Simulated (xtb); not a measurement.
Here is a job for xtb.
```
$ xtb coord --gfn 2 --chrg -1 --json

# file coord
$coord
      0.0025531712       0.0032750466       2.3007622870  n
     -0.0283562665       2.0205687962       0.7430274999  c
      0.0300116666      -2.0184453676       0.7487121173  c
     -0.0211291601       1.3233648494      -1.7759095642  c
      0.0171918023      -1.3284154259      -1.7721773740  c
     -0.0549641961       3.9225120380       1.5163634667  h
      0.0583418926      -3.9181793684       1.5273986735  h
     -0.0408991157       2.5638267145      -3.4091222994  h
      0.0333408727      -2.5735219355      -3.4018918482  h
$end
```

Question: What does this run give for the total energy, partial charges in atom order?

Answer: 
| Quantity | Value |
|---|---|
| total energy | -13.6854 Eh |
| partial charges in atom order | N1 -0.40, C2 -0.01, C3 -0.01, C4 -0.11, C5 -0.11, H6 -0.09, H7 -0.09, H8 -0.09, H9 -0.09 |
